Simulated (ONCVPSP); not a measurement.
dysprosium (Dy): ONCV pseudisation with PBE, scalar-relativistic reference atom.

```
Element                 : Dy (Z = 66)
Generator               : ONCVPSP 4.0.1
Type                    : optimised norm-conserving Vanderbilt (ONCV)
Functional              : PBE
Relativity              : scalar-relativistic
Frozen core             : [Kr] 4d10
Valence charge          : 20
Reference configuration : 4f10 5s2 5p6 6s2
Partial waves           : 5s+6s: rc 2.30 bohr, ncon 4, nbas 7, qcut 5.4 1/bohr, 2 projectors; 5p: rc 1.80 bohr, ncon 4, nbas 9, qcut 9.5 1/bohr, 2 projectors, debl 3.6 Ha; d scattering state at 0.31 Ha: rc 2.10 bohr, ncon 4, nbas 8, qcut 4.8 1/bohr, 2 projectors, debl 3.3 Ha; 4f: rc 0.70 bohr, ncon 4, nbas 8, qcut 13.7 1/bohr, 2 projectors, debl 2.9 Ha
Local potential         : polynomial inside 0.60 bohr (lpopt 5, dvloc0 0 Ha)
Core correction         : none
```

All-electron outer shells of the reference configuration (PBE, scalar-relativistic, ld1.x):

| shell | level (eV) | outermost node (bohr) | outermost maximum (bohr) |
| --- | --- | --- | --- |
| 5s | -48.92 | 0.63 | 1.16 |
| 5p | -25.35 | 0.67 | 1.33 |
| 6s | -3.75 | 1.57 | 3.48 |
| 4f | -3.11 | – | 0.54 |

Q: Is a potential produced?

A: No. ONCVPSP 4.0.1 stopped with "sratom123: lschfb convergence ERROR n,l,iter= 4 3 4": the all-electron bound-state solver failed for one shell.

Cost: the ONCVPSP run behind this lasted 0.06 s of wall time on one thread (processor not recorded). The command was `oncvpsp.x < Dy.dat > Dy.out`.
